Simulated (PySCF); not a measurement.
## Assigning NMR signals

Numbering as in the mapped SMILES `[CH3:1][C:2](=[O:3])[c:4]1[cH:5][cH:6][o:7][cH:8]1`. Hydrogens are named by the atom that carries them.

PySCF 2.14 calculation with GFN2-xTB geometry and GIAO PBE0/pcSseg-1 shieldings; in vacuum, non-relativistic Hamiltonian, one averaged value for each set of equivalent atoms, one conformer.

Shifts are taken against calculated references (same method and geometry level): TMS for 13C (σ = 186.93 ppm), 1H (σ = 31.72 ppm).

Problem. Assign these signals to the numbered atoms. 13C{1H} NMR (computed): δ 195.5, 153.1, 147.6, 133.1, 117.2, 31.0.

Solution. 
```tsv
δ (ppm)	atoms	environment	reason
195.5	C2	ketone carbonyl carbon	low-lying n→π* states of the double bond to the heteroatom give a large paramagnetic term (-251 ppm)
153.1	C8	aromatic CH next to the ring oxygen	–
147.6	C6	aromatic CH next to the ring oxygen	–
133.1	C4	substituted aromatic carbon	–
117.2	C5	aromatic CH	–
31.0	C1	methyl carbon α to a carbonyl	α to the electron-withdrawing carbonyl group
```

Problem. Assign these signals to the numbered atoms. 1H NMR (400 MHz, computed): δ 8.27 (m, 1H), 7.46 (m, 1H), 6.86 (m, 1H), 2.50 (s, 3H).

Solution. 
| δ (ppm) | atoms | environment | reason |
| --- | --- | --- | --- |
| 8.27 | H(C8) | hydrogen on an aromatic CH next to the ring oxygen | ring current plus the deshielding of an ortho carbonyl group |
| 7.46 | H(C6) | hydrogen on an aromatic CH next to the ring oxygen | – |
| 6.86 | H(C5) | hydrogen on an aromatic CH | it sits in the deshielding region of the aromatic ring current |
| 2.50 | H(C1) | hydrogen on a methyl carbon α to a carbonyl | α to C=O |

Shifts are as computed. Against solution values, carbons near 30 ppm lie about +3 ppm off and those near 130 ppm about +5 ppm. Of 1211 compounds with measured shifts, 218 miss one by over three times the rms of a fit or turn the order of signals round; such compounds aren't used in these exercises. No couplings were computed; multiplicities are counted from neighbouring protons, with m where these are inequivalent, close in shift, in a saturated or five-membered ring or joined by F or P, and br s for small geminal =CH2 splittings.

Run time: the PBE0/pcSseg-1 NMR shielding run behind this (14 atoms in its input) took 22 s of wall time on one thread (processor not recorded).
